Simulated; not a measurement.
Task: Db+, configuration [Rn] 5f14 6d0.5 7s2 7p1.5 (fractional occupations, a model configuration). All-electron calculation, Dirac Kohn-Sham, PBE, spin-unpolarised, spherical densities, point nucleus; open shells are shared between the two j in proportion to 2j + 1. Program: a radial shooting solver on a logarithmic mesh with Libxc functionals. Some entries of the table are withheld. Estimate them.

orbital,occ.,eigenvalue (eV),r(max) (bohr)
1s1/2,2,-161828.6,0.006165
2s1/2,2,(1),(2)
2p1/2,2,-30846.64,0.02651
2p3/2,4,-23253.13,0.03735
3s1/2,2,-8386.602,0.1112
3p1/2,2,-7917.524,0.1021
3p3/2,4,-6107.958,0.1232
3d3/2,4,(3),0.09370
3d5/2,6,(4),0.09904
4s1/2,2,-2309.147,0.2464
4p1/2,2,-2091.432,0.2416
4p3/2,4,-1589.542,0.2809
4d3/2,4,(5),0.2672
4d5/2,6,(6),0.2777
4f5/2,6,-744.6867,0.2295
4f7/2,8,-720.1664,0.2340
5s1/2,2,-563.8388,0.4965
5p1/2,2,-471.8917,0.5049
5p3/2,4,-336.3053,0.5816
5d3/2,4,-205.7911,0.6090
5d5/2,6,-186.1231,0.6321
6s1/2,2,-97.7043,1.022
6p1/2,2,-68.6048,1.094
6p3/2,4,-45.3898,1.303
5f5/2,6,-38.8285,0.7161
5f7/2,8,-35.4861,0.7312
7s1/2,2,-15.9918,2.470
6d3/2,0.2,(7),(8)
6d5/2,0.3,(9),(10)
7p1/2,0.5,-10.2799,2.918
7p3/2,1,-7.7633,3.511

Result: 
(1) 2s1/2 eigenvalue (eV): -31895.13
(2) 2s1/2 r(max) (bohr): 0.03895
(3) 3d3/2 eigenvalue (eV): -5420.486
(4) 3d5/2 eigenvalue (eV): -5088.693
(5) 4d3/2 eigenvalue (eV): -1261.966
(6) 4d5/2 eigenvalue (eV): -1176.096
(7) 6d3/2 eigenvalue (eV): -15.0997
(8) 6d3/2 r(max) (bohr): 1.675
(9) 6d5/2 eigenvalue (eV): -13.5342
(10) 6d5/2 r(max) (bohr): 1.775

Time and hardware: the run behind this took 0.22 s (wall time) on one thread (processor not recorded).
